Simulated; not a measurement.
cis-Ni(mmp)2 (C10H22NiO4). Charge 0, multiplicity 3. Geometry r2SCAN-D4/def2-SVP; atoms count from 1.

```xyz
37

Ni   -0.237    0.180    0.295
O    -0.011    1.903    0.914
C     1.316    2.316    0.848
C     2.183    1.497    1.819
C     1.406    3.808    1.177
C     1.795    2.096   -0.600
O     1.422    0.758   -0.972
C     1.266    0.587   -2.371
H     1.747    1.565    2.827
H     2.188    0.432    1.526
H     3.228    1.849    1.854
H     1.081    3.966    2.216
H     0.724    4.372    0.523
H     2.430    4.203    1.063
H     2.887    2.219   -0.733
H     1.263    2.805   -1.261
H     0.885   -0.428   -2.543
H     2.231    0.718   -2.892
H     0.540    1.316   -2.776
O    -1.649   -0.638    1.155
C    -2.277   -1.583    0.350
C    -2.965   -0.900   -0.845
C    -3.297   -2.366    1.180
C    -1.193   -2.555   -0.151
O    -0.111   -1.759   -0.663
C     1.141   -2.423   -0.629
H    -3.642   -0.120   -0.465
H    -2.215   -0.410   -1.491
H    -3.543   -1.608   -1.462
H    -4.083   -1.677    1.525
H    -2.805   -2.786    2.070
H    -3.769   -3.181    0.606
H    -1.542   -3.244   -0.944
H    -0.820   -3.144    0.707
H     1.910   -1.703   -0.940
H     1.142   -3.291   -1.313
H     1.371   -2.774    0.394
```

Single mean-field runs in def2-TZVP are fitted with def2-universal-jkfit. The name describes the singlet; other states may take another shape.

Estimate the Mulliken populations of the heavy atoms from the PBE0/def2-TZVP orbitals of the program.


| atom | charge (e) | spin (α − β) | d electrons |
| --- | --- | --- | --- |
| Ni1 | 0.53 | 1.65 | 8.43 |
| O2 | -0.53 | 0.14 | – |
| C3 | 0.35 | 0.00 | – |
| C4 | -0.40 | 0.01 | – |
| C5 | -0.37 | 0.01 | – |
| C6 | -0.10 | 0.00 | – |
| O7 | -0.32 | 0.02 | – |
| C8 | -0.23 | 0.00 | – |
| O20 | -0.53 | 0.14 | – |
| C21 | 0.35 | 0.00 | – |
| C22 | -0.40 | 0.01 | – |
| C23 | -0.37 | 0.01 | – |
| C24 | -0.10 | 0.00 | – |
| O25 | -0.32 | 0.02 | – |
| C26 | -0.23 | 0.00 | – |
Mulliken values depend strongly on the basis.

Where does the spin sit?

Summed by element: Ni 1.65, O 0.32, C 0.02, H 0.01, of 2 unpaired in all. Largest on single atoms: Ni1 1.65, O2 0.14, O20 0.14.

And the Mayer bond orders between heavy atoms (over 0.3)?

Ni1–O2 0.88 (1.84 Å); Ni1–O20 0.88 (1.84 Å); O2–C3 0.96 (1.39 Å); C3–C4 0.97 (1.54 Å); C3–C5 0.95 (1.53 Å); C3–C6 0.95 (1.54 Å); C6–O7 0.92 (1.44 Å); O7–C8 0.92 (1.42 Å); O20–C21 0.96 (1.39 Å); C21–C22 0.97 (1.54 Å); C21–C23 0.95 (1.53 Å); C21–C24 0.95 (1.54 Å); C24–O25 0.92 (1.44 Å); O25–C26 0.92 (1.42 Å).
